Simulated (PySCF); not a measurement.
Ranking problems on computed properties.

Species are written as SMILES; each is one conformer at its optimised geometry, gas phase, non-relativistic unless stated; the electronic structure was computed with PySCF and density fitting.

The conformers computed, where there is a choice (atom-mapped SMILES and torsion angles):
- `[CH3:1][S:2][Si:3]([NH2:4])[CH:5]1[CH:6]=[CH:7]1`: C1–S2–Si3–N4 -58°, S2–Si3–C5–C6 15°, H–N4–Si3–S2 174°, H–N4–Si3–S2 -44°
- `[F:1][SiH2:2][Si:3]1[CH2:4][SiH2:5][N:6]1[SiH3:7]`: F1–Si2–Si3–C4 76°
- `[CH3:1][S:2][Si@H:3]([NH2:4])[C:5]1[CH:6]=[CH:7]1`: C1–S2–Si3–N4 -58°, S2–Si3–C5–C6 -62°, H–N4–Si3–S2 -45°, H–N4–Si3–S2 177°

(1) Rank by smallest rotational constant, lowest first (GFN2-xTB).
A. `C[C@H]1[CH]SC1` [radical]
B. `[C]1=C(C)CC(=O)O1` [radical]
C. `CS[Si](N)C1C=C1` [radical]
D. `F[SiH2-]`
E. `F[SiH2][Si]1C[SiH2]N1[SiH3]` [radical]
F. `C[SiH2]` [radical]
G. `CS[Si@H](N)[C]1C=C1` [radical]

(2) Rank by isotropic g value, lowest first (unrestricted B3LYP/pcH-1, mean-field spin–orbit at GFN2-xTB geometries).
A. `[Si]1([SiH2]F)C[SiH2]N1[SiH3]` [radical]
B. `CS[Si](N)C1C=C1` [radical]
C. `C1(C)=[C]OC(C1)=O` [radical]
D. `CS[Si@H](N)[C]1C=C1` [radical]
E. `[CH]1[C@@H](CS1)C` [radical]

(3) By how much do the two ends of that ranking differ?

Answers

(1) E (0.588 GHz), G (0.876 GHz), C (1.010 GHz), B (1.647 GHz), A (2.563 GHz), F (10.972 GHz), D (13.376 GHz).

(2) C (2.00220), D (2.00256), A (2.00267), B (2.00375), E (2.00485).

(3) By 0.00265, between `C[C@H]1[CH]SC1` [doublet state] and `CC1=[C]OC(=O)C1` [doublet state].

Time and hardware: 7 timed runs behind this (inputs of 4 to 16 atoms) needed 2.6 s to 2.3 min of wall time each (median 38 s), on one thread of various Arm Neoverse and Intel Xeon processors. The hosts were shared, so the times are rough.
